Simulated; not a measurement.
Fractional charge and spin in the 6p shell of nobelium: the spin-up occupation runs from 2 to 3 and the spin-down occupation from 2 to 3; the fullest corner is No, [Hg] 5f14 7s2 6p(up 3, down 3). Method: scalar-relativistic Kohn-Sham, r2SCAN, spin-polarised, spherical densities, finite nucleus; meta-GGA in the generalised Kohn-Sham scheme; Fermi nuclear charge, rms radius of each element as measured or else 0.836 A^(1/3) + 0.57 fm; computed with a radial shooting solver on a logarithmic mesh with Libxc functionals. Energy (eV) above the fullest corner. The planes named below are the two flat planes that join the four corners, with an edge along up + down = one added electron.

down \ up       2     2.5       3
2          75.010  51.829  31.488
2.5        51.829  31.796  14.473
3          31.488  14.473   0.000

Corners above the fullest one (they belong to No+ and the next ion): (up 3, down 2) 31.488 eV, (up 2, down 3) 31.488 eV, (up 2, down 2) 75.010 eV. With half an added electron in each spin the energy lies 0.308 eV from the planes, and with half an added electron in spin up alone -1.420 eV. The planes are only a guide here: the flat-plane condition holds for ground states with one frontier orbital, while this shell lies below other occupied shells, so the corners above the fullest one are inner-hole states and not the ground states of those ions.

Run times: 6 timed runs behind this took 0.4 to 0.47 s of wall time each (median 0.44 s), on one thread (processor not recorded).
